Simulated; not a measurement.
Task: The mean radii <r> (bohr) of the occupied orbitals of an atom or ion are listed with their occupations. All-electron calculation, non-relativistic Kohn-Sham, PBE, spin-polarised, spherical densities, point nucleus. Program: a radial shooting solver on a logarithmic mesh with Libxc functionals.

| orbital | occ. | <r> |
|---|---|---|
| 1s down | 1 | 0.01453 |
| 1s up | 1 | 0.01453 |
| 2s up | 1 | 0.06053 |
| 2s down | 1 | 0.06053 |
| 2p up | 3 | 0.05097 |
| 2p down | 3 | 0.05096 |
| 3s up | 1 | 0.1493 |
| 3s down | 1 | 0.1493 |
| 3p up | 3 | 0.1411 |
| 3p down | 3 | 0.1411 |
| 3d up | 5 | 0.1217 |
| 3d down | 5 | 0.1216 |
| 4s up | 1 | 0.3115 |
| 4s down | 1 | 0.3114 |
| 4p up | 3 | 0.3090 |
| 4p down | 3 | 0.3089 |
| 4d up | 5 | 0.3012 |
| 4d down | 5 | 0.3010 |
| 4f up | 7 | 0.2807 |
| 4f down | 7 | 0.2806 |
| 5s up | 1 | 0.6144 |
| 5s down | 1 | 0.6137 |
| 5p up | 3 | 0.6309 |
| 5p down | 3 | 0.6303 |
| 5d up | 5 | 0.6703 |
| 5d down | 5 | 0.6703 |
| 5f up | 7 | 0.7687 |
| 6s up | 1 | 1.200 |
| 6s down | 1 | 1.211 |
| 6p up | 3 | 1.267 |
| 6p down | 3 | 1.280 |

Name the element and its charge. Open shells, if any, are filled with parallel spins first.

Result: Z = 104, rutherfordium, charge +11: Rf11+ in [Rn] 5f7. The 1s radius gives Z: for a bare nucleus <r> = 1.5/Z, 0.01442 bohr for Z = 104, and screening makes it slightly larger (0.01453 here). The occupations add up to 93, and the charge is Z minus that.

Cost: the calculation behind this took 0.34 s of wall time on one thread (processor not recorded).
